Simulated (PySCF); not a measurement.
The aim was a calculation of C₃H₈N, charge -1, singlet, geometry from GFN2-xTB (in this run its highest filled SCF level lies above zero, so its values depend strongly on the basis, on diffuse functions most of all) with PySCF with CCSD/STO-3G.

Here is a job for PySCF.
```python
from pyscf import gto, scf, cc

mol = gto.M(
    atom='''
N 
C  1 1.552330
C  1 1.433896 2 108.835663
C  1 1.433896 3 109.941179 2 119.120078
H  2 1.142737 1 101.407848 3 -67.974331
H  2 1.142737 5 101.378024 1 104.266240
H  3 1.114079 1 113.752993 4 60.195597
H  3 1.104234 7 107.517584 1 122.727351
H  3 1.091806 8 108.444887 7 -115.862947
H  4 1.114079 1 113.752993 3 -60.195597
H  4 1.091806 10 107.420754 1 120.736121
H  4 1.104234 11 108.444887 10 -115.925720
''',
    basis='sto-3g',
    charge=-1,
    verbose=5,
)

mf = scf.RHF(mol)
mf.max_cycle = 2
mf.kernel()

mycc = cc.CCSD(mf)
mycc.kernel()
print('E(CCSD) = %.10f' % mycc.e_tot)
```

What the program printed (banner, timings and long lists left out):

```
   0.54970763   0.55480629   0.59011786   0.60297466   0.61606592
   0.61823241   0.64273759   0.67268565]
E1 = -497.0681120998192  E2 = 197.6427784124145  Ecoul = 223.2470734961929  Exc = -25.604295083778425
cycle= 1 E= -170.256981096996  delta_E= 0.549  |g|= 0.418  |ddm|= 4.07
  HOMO = 0.23088460970253  LUMO = 0.839436105563774  gap/eV = 16.55953
  mo_energy =
[-1.48712629e+01 -1.08713655e+01 -1.08711801e+01 -1.03282787e+01
 -8.64964779e-01 -6.99865278e-01 -5.74092565e-01 -4.21569627e-01
 -3.64208911e-01 -3.34350571e-01 -3.32847758e-01 -3.09117196e-01
 -2.16317145e-01 -5.34667624e-02 -4.92417654e-02  6.77964841e-03
  2.30884610e-01  8.39436106e-01  8.80649547e-01  8.82908229e-01
  8.85454934e-01  8.92545774e-01  9.20459131e-01  9.83787049e-01
  1.07306607e+00  1.09299688e+00  1.13769699e+00  1.15851377e+00]
E1 = -495.4724953146372  E2 = 195.98273937541916  Ecoul = 221.51151384610316  Exc = -25.528774470684
cycle= 2 E= -170.321403348809  delta_E= -0.0644  |g|= 0.0836  |ddm|= 0.682
SCF not converged.
SCF energy = -170.321403348809

******** <class 'pyscf.cc.ccsd.CCSD'> ********
CC2 = 0
CCSD nocc = 17, nmo = 28
max_cycle = 50
direct = 0
conv_tol = 1e-07
conv_tol_normt = 1e-05
diis_space = 6
diis_start_cycle = 0
diis_start_energy_diff = 1e+09
E1 = -495.4724953146372  E2 = 195.98273937541916  Ecoul = 221.51151384610316  Exc = -25.528774470684
Init t2, MP2 energy = -170.516619736253  E_corr(MP2) -0.195216387443774
Init E_corr(CCSD) = -0.197984717351394
cycle = 1  E_corr(CCSD) = -0.239091852691304  dE = -0.0411071353  norm(t1,t2) = 0.0578421
cycle = 2  E_corr(CCSD) = -0.252575078367711  dE = -0.0134832257  norm(t1,t2) = 0.0201479
cycle = 3  E_corr(CCSD) = -0.259606959139936  dE = -0.00703188077  norm(t1,t2) = 0.00804496
cycle = 4  E_corr(CCSD) = -0.26015020898376  dE = -0.000543249844  norm(t1,t2) = 0.00159386
cycle = 5  E_corr(CCSD) = -0.260170651217053  dE = -2.04422333e-05  norm(t1,t2) = 0.000632237
cycle = 6  E_corr(CCSD) = -0.260167610064789  dE = 3.04115226e-06  norm(t1,t2) = 0.000136602
cycle = 7  E_corr(CCSD) = -0.260165878735662  dE = 1.73132913e-06  norm(t1,t2) = 5.80451e-05
cycle = 8  E_corr(CCSD) = -0.260165434765133  dE = 4.43970529e-07  norm(t1,t2) = 2.08339e-05
cycle = 9  E_corr(CCSD) = -0.260165193365304  dE = 2.41399829e-07  norm(t1,t2) = 6.8019e-06
cycle = 10  E_corr(CCSD) = -0.260165387596655  dE = -1.94231351e-07  norm(t1,t2) = 2.13209e-06
cycle = 11  E_corr(CCSD) = -0.26016539268638  dE = -5.08972553e-09  norm(t1,t2) = 7.43038e-07
CCSD converged
E(CCSD) = -170.5815687414956  E_corr = -0.2601653926863803
E(CCSD) = -170.5815687415
```

Q: Diagnose this run.

A: The correlated step ran on an unconverged SCF. The run doesn't converge: `SCF not converged.`. Mend: converge the SCF first.
```diff
 mf = scf.RHF(mol)
-mf.max_cycle = 2
 mf.kernel()
```
The mended run converges to -170.58176 Eh.
